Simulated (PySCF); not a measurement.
C$_{3}$H$_{8}$, charge +1, doublet, at a GFN2-xTB geometry (a state made from the parent by changing its charge; the spin is typed, not shown lowest); MP2/STO-3G in PySCF.

A correct input:

Input for PySCF:
```python
from pyscf import gto, scf, mp

mol = gto.Mole()
mol.atom = '''
    C     1.16119233    0.51045300   -0.28319118
    C     0.10324296   -0.51099326   -0.05406700
    C    -1.25563572   -0.04301253    0.33264996
    H     2.03156328    0.08772002   -0.78312997
    H     0.78175637    1.38804567   -0.81681340
    H     1.53408150    0.93717338    0.66136221
    H     0.48337960   -1.27056316    0.66551562
    H     0.01511879   -1.19671715   -0.92657277
    H    -1.87576720   -0.85882101    0.70154158
    H    -1.22104897    0.78620005    1.04686524
    H    -1.80188075    0.38827889   -0.52111921
'''
mol.basis = 'sto-3g'
mol.charge = 1
mol.spin = 1
mol.verbose = 4
mol.build()

mf = scf.UHF(mol)
mf.kernel()

pt = mp.MP2(mf)
pt.kernel()
print('E(MP2) = %.10f' % pt.e_tot)
mf.analyze()
```

It converges to -116.65048 Eh.

Edit:
```diff
 mol.spin = 1
+mol.max_memory = 4
 mol.build()
```

Task: What does the program do after this edit?

Result: max_memory was typed in GB, but PySCF reads MB. The program accepts it and gives the same energy as the correct input, -116.65048 Eh, so here the slip does no harm.

Edit:
```diff
-pt = mp.MP2(mf)
+pt = mp.MP2(mf, frozen=6)
 pt.kernel()
```

Task: What happens when this is run?

Result: frozen was given the number of core electrons, but PySCF counts orbitals, so valence orbitals are frozen too. The run ends without an error, but with the wrong result: -116.58115 Eh against -116.65048 Eh for the correct input (43.51 kcal/mol). Signs: MP2 correlation energy -0.0932 Eh in place of -0.1625 Eh.

Edit:
```diff
 mf = scf.UHF(mol)
-mf.kernel()
```

Task: Predict the outcome of the edited job.

Result: The SCF wasn't run ahead of the correlated step. The program accepts it and gives the same energy as the correct input, -116.65048 Eh, so here the slip does no harm.

Edit:
```diff
 mol.basis = 'sto-3g'
-mol.charge = 1
 mol.spin = 1
```

Task: What does the program do after this edit?

Result: The charge was left out. The program stops before any SCF cycle: `RuntimeError: Electron number 26 and spin 1 are not consistent`.
